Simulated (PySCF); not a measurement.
# Frontier levels across methods

Compound: C2H8BFSi.
Geometry (PBE0-D3(BJ)/def2-SVP, Å), atoms numbered from 1 in this order:
```
atom  x, y, z in Å
B1     0.012    1.589    0.033
C2    -0.423    0.169    0.424
Si3    1.357   -0.575    0.253
C4    -1.359   -0.599   -0.475
F5    -1.225   -1.962   -0.287
H6     0.083    1.902   -1.137
H7     0.367    2.380    0.874
H8    -0.681    0.050    1.489
H9     2.376    0.519    0.346
H10    1.494   -1.219   -1.082
H11    1.601   -1.544    1.356
H12   -2.410   -0.339   -0.260
H13   -1.157   -0.376   -1.536
```

Basis pcSseg-2 throughout (PySCF), one geometry. Geometry: PBE0-D3(BJ)/def2-SVP, one conformer, isolated molecule.

Task: How do the orbital energies, the gap and the dipole change with the method?

Result: 
```tsv
method	kind	HOMO (eV)	LUMO (eV)	gap (eV)	μ (D)	SCF cycles
BLYP	GGA	-7.41	-2.21	5.20	0.67	14
OPBE	GGA	-7.49	-2.21	5.28	0.58	15
B97-D	GGA	-7.51	-2.16	5.35	0.69	14
PBE	GGA	-7.52	-2.37	5.15	0.61	14
KT2	GGA	-7.60	-2.38	5.22	0.66	14
BP86	GGA	-7.62	-2.41	5.21	0.63	14
LDA	LDA	-7.62	-2.62	5.00	0.59	13
KT3	GGA	-7.63	-2.29	5.34	0.68	15
B97-2	global hybrid	-8.55	-1.39	7.16	0.79	14
B3LYP	global hybrid	-8.59	-1.62	6.97	0.81	14
PBE0	global hybrid	-8.81	-1.42	7.39	0.78	13
mPW1PW91	global hybrid	-8.84	-1.42	7.42	0.79	12
BHandHLYP	global hybrid	-9.94	-0.42	9.52	0.99	12
CAM-B3LYP	range-separated hybrid	-10.15	-0.35	9.80	0.88	12
wB97X-D	range-separated hybrid	-10.65	0.43	11.07	0.85	13
LC-wPBE	range-separated hybrid	-11.50	0.79	12.29	0.88	13
HF	Hartree–Fock	-11.68	1.84	13.52	1.21	11
```

The HOMO spans 4.27 eV, from BLYP down to HF, and the gap runs from 5.00 eV (LDA) to 13.52 eV (HF). Over the methods BLYP (0 %), OPBE (0 %), B97-D (0 %), PBE (0 %), KT2 (0 %), BP86 (0 %), LDA (0 %), KT3 (0 %), B97-2 (21 %), B3LYP (20 %), PBE0 (25 %), mPW1PW91 (25 %), BHandHLYP (50 %), HF (100 %), a straight line through the gap against the share of exact exchange rises by 0.84 eV for each 10 % (correlation coefficient 0.999). The dipole ranges from 0.58 D (OPBE) to 1.21 D (HF). This basis has no diffuse functions.

Time and hardware: 17 timed runs behind this (inputs of 13 atoms) needed 24 to 70 s of wall time each (median 54 s), on one thread of Arm Neoverse V1. Of these: HF/pcSseg-2 NMR shielding, 24 s; mPW1PW91/pcSseg-2 NMR shielding, 41 s; LDA/pcSseg-2 NMR shielding, 44 s; BLYP/pcSseg-2 NMR shielding, 55 s; CAM-B3LYP/pcSseg-2 NMR shielding, 56 s; LC-wPBE/pcSseg-2 NMR shielding, 70 s. This isn't a like-for-like benchmark. The hosts were shared, so the times are rough.
